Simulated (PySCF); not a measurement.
## Magnetisability: SMILES C1(C(=O)O)=C(C=C)C1, C6H6O2

Cartesian coordinates in Å; atom numbers follow the order of the lines, from 1:
```xyz
14

C    -2.5686    0.9495    0.0467
C    -1.2451    1.0785    0.1639
C    -0.3614   -0.0157    0.0159
C     0.8577   -0.5274    0.0039
C     2.2820   -0.3764    0.1330
O     3.0993   -1.2576    0.0204
O     2.6293    0.9005    0.4025
C    -0.2684   -1.4861   -0.2596
H    -3.2337    1.7878    0.1613
H    -3.0180   -0.0063   -0.1672
H    -0.7888    2.0367    0.3782
H     3.5941    0.9608    0.4815
H    -0.5524   -2.1925    0.5112
H    -0.4266   -1.8523   -1.2670
```

The calculation used GIAO PBE0/pcSseg-1 magnetisability, rotational g tensor and spin-rotation constants, non-relativistic, gas phase in PySCF. Geometry: GFN2-xTB.

What are the magnetisability and the molar susceptibility?

Isotropic -996 × 10⁻³⁰ J/T², or -60.0 × 10⁻⁶ cm³/mol; principal values -1354, -842, -791 × 10⁻³⁰ J/T², anisotropy 539 × 10⁻³⁰ J/T² (root of half the summed squared differences of the principal values). The susceptibility is in cgs units.

Split it along the inertial axes a, b, c into diamagnetic and paramagnetic parts about the centre of mass, with the quadrupole moment.


| axis | χ (10⁻⁶ cm³/mol) | diamagnetic (10⁻⁶ cm³/mol) | paramagnetic (10⁻⁶ cm³/mol) | summed x² of all electrons (Å²) | quadrupole Θ (D Å) |
| --- | --- | --- | --- | --- | --- |
| a | -48.0 | -328.9 | 280.8 | 250.3 | +3.21 |
| b | -50.3 | -1110.9 | 1060.6 | 66.0 | +0.79 |
| c | -81.5 | -1341.9 | 1260.3 | 11.5 | -4.01 |

Anisotropies 2χaa − χbb − χcc = +35.7 and 2χbb − χaa − χcc = +29.0 × 10⁻⁶ cm³/mol. Θ is traceless in Buckingham's convention.

And the rotational g tensor?


| axis | rotational constant (GHz) | g | nuclear part | electronic part |
| --- | --- | --- | --- | --- |
| a | 5.1516 | -0.0799 | 0.5997 | -0.6796 |
| b | 1.1414 | -0.0158 | 0.5530 | -0.5687 |
| c | 0.9402 | +0.0021 | 0.5587 | -0.5567 |

Asymmetric top; isotopes 12C, 1H, 16O; no vibrational averaging.

Cost: the PySCF run behind this (14 atoms in its input) needed 19 s of wall time on one thread of Intel Xeon 6975P-C, with a peak memory of 0.84 GiB. The host was shared with other jobs.
